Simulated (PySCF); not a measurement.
## NMR parameters of Ga(py)2H3

Ga(py)2H3, C10H13GaN2, point group C1.

Geometry:
```json
{"atom": "Ga1", "x (Å)": "0.000", "y (Å)": "-0.018", "z (Å)": "-0.002"}
{"atom": "N2", "x (Å)": "-0.036", "y (Å)": "-0.025", "z (Å)": "2.321"}
{"atom": "C3", "x (Å)": "-0.063", "y (Å)": "-1.172", "z (Å)": "2.997"}
{"atom": "C4", "x (Å)": "-0.031", "y (Å)": "-1.219", "z (Å)": "4.388"}
{"atom": "C5", "x (Å)": "0.032", "y (Å)": "-0.020", "z (Å)": "5.093"}
{"atom": "C6", "x (Å)": "0.056", "y (Å)": "1.177", "z (Å)": "4.381"}
{"atom": "C7", "x (Å)": "0.018", "y (Å)": "1.125", "z (Å)": "2.991"}
{"atom": "H8", "x (Å)": "-0.119", "y (Å)": "-2.082", "z (Å)": "2.390"}
{"atom": "H9", "x (Å)": "-0.056", "y (Å)": "-2.181", "z (Å)": "4.904"}
{"atom": "H10", "x (Å)": "0.059", "y (Å)": "-0.018", "z (Å)": "6.186"}
{"atom": "H11", "x (Å)": "0.101", "y (Å)": "2.141", "z (Å)": "4.893"}
{"atom": "H12", "x (Å)": "0.027", "y (Å)": "2.034", "z (Å)": "2.379"}
{"atom": "N13", "x (Å)": "0.018", "y (Å)": "-0.048", "z (Å)": "-2.323"}
{"atom": "C14", "x (Å)": "-1.046", "y (Å)": "-0.486", "z (Å)": "-2.993"}
{"atom": "C15", "x (Å)": "-1.118", "y (Å)": "-0.455", "z (Å)": "-4.383"}
{"atom": "C16", "x (Å)": "-0.032", "y (Å)": "0.052", "z (Å)": "-5.093"}
{"atom": "C17", "x (Å)": "1.080", "y (Å)": "0.506", "z (Å)": "-4.388"}
{"atom": "C18", "x (Å)": "1.059", "y (Å)": "0.435", "z (Å)": "-2.997"}
{"atom": "H19", "x (Å)": "-1.866", "y (Å)": "-0.879", "z (Å)": "-2.383"}
{"atom": "H20", "x (Å)": "-2.010", "y (Å)": "-0.823", "z (Å)": "-4.894"}
{"atom": "H21", "x (Å)": "-0.052", "y (Å)": "0.092", "z (Å)": "-6.185"}
{"atom": "H22", "x (Å)": "1.954", "y (Å)": "0.909", "z (Å)": "-4.904"}
{"atom": "H23", "x (Å)": "1.905", "y (Å)": "0.771", "z (Å)": "-2.389"}
{"atom": "H24", "x (Å)": "1.591", "y (Å)": "-0.012", "z (Å)": "-0.005"}
{"atom": "H25", "x (Å)": "-0.769", "y (Å)": "1.376", "z (Å)": "0.003"}
{"atom": "H26", "x (Å)": "-0.817", "y (Å)": "-1.386", "z (Å)": "-0.004"}
```

GIAO calculations in PySCF on the PBE0-D3(BJ)/def2-SVP structure: isolated species, non-relativistic, equivalent atoms averaged; basis pcSseg-1 (pcSseg-2 on Ga).

(1) Give the isotropic shieldings (ppm) with B3LYP, PBE, PBE0.

(2) And the chemical shifts, against references computed in the same way?

(3) Which part of the shielding of Ga1 depends on the functional?

Results:

(1) 
| atoms | environment | B3LYP | PBE | PBE0 |
| --- | --- | --- | --- | --- |
| Ga1 | Ga bonded to 2 N, 3 H | 1558 | 1516 | 1580 |
| N2/N13 | nitrogen bonded to 2 C, Ga | -79.0 | -70.2 | -70.7 |
| C3/C7/C14/C18 | carbon bonded to C, N, H | 24.9 | 29.3 | 30.3 |
| C5/C16 | carbon bonded to 2 C, H | 36.5 | 41.3 | 41.9 |
| C4/C6/C15/C17 | carbon bonded to 2 C, H | 50.0 | 52.8 | 55.7 |
| H8/H12/H19/H23 | hydrogen on a carbon bonded to C, N | 22.49 | 22.30 | 22.26 |
| H10/H21 | hydrogen on a carbon bonded to 2 C | 23.75 | 23.61 | 23.50 |
| H9/H11/H20/H22 | hydrogen on a carbon bonded to 2 C | 24.17 | 23.98 | 23.92 |
| H24/H25/H26 | hydrogen on a Ga bonded to 2 N | 26.63 | 26.22 | 26.44 |
| HOMO–LUMO gap (eV) | – | 5.16 | 3.41 | 5.55 |

(2) 
```csv
atoms,"nucleus, reference",B3LYP,PBE,PBE0
Ga1,"71Ga, [Ga(H2O)6]3+",241,231,237
N2/N13,"15N, NH3",342.6,335.2,336.3
C3/C7/C14/C18,"13C, TMS",154.4,150.7,154.1
C5/C16,"13C, TMS",142.7,138.7,142.5
C4/C6/C15/C17,"13C, TMS",129.2,127.2,128.7
H8/H12/H19/H23,"1H, TMS",8.89,8.90,9.00
H10/H21,"1H, TMS",7.63,7.59,7.77
H9/H11/H20/H22,"1H, TMS",7.22,7.22,7.35
H24/H25/H26,"1H, TMS",4.76,4.98,4.83
```

(3) Diamagnetic: B3LYP 2644, PBE 2645, PBE0 2645 ppm; paramagnetic: B3LYP -1087, PBE -1129, PBE0 -1065 ppm. The diamagnetic part, set mainly by inner electrons, hardly moves; the paramagnetic part goes with low-lying magnetically allowed excitations and carries the spread.

Relativistic effects, spin–orbit coupling among them, are left out; they matter for Ga and for the light atoms bonded to it. Experimental scales use liquid or dissolved standards, which lie at an offset from isolated NH3 (liquid NH3: subtract about 20 ppm). Unscaled 15N shifts of sp2 nitrogen come out 20 to 40 ppm too high even then.

Wall time of the runs with 26 atoms in the input: B3LYP/pcSseg-1 Ga:pcSseg-2 NMR shielding, 76 s; PBE/pcSseg-1 Ga:pcSseg-2 NMR shielding, 80 s; PBE0/pcSseg-1 Ga:pcSseg-2 NMR shielding, 91 s. They ran on 2 threads of Intel Xeon Platinum 8488C. This isn't a like-for-like benchmark. The hosts were shared, so the times are rough.
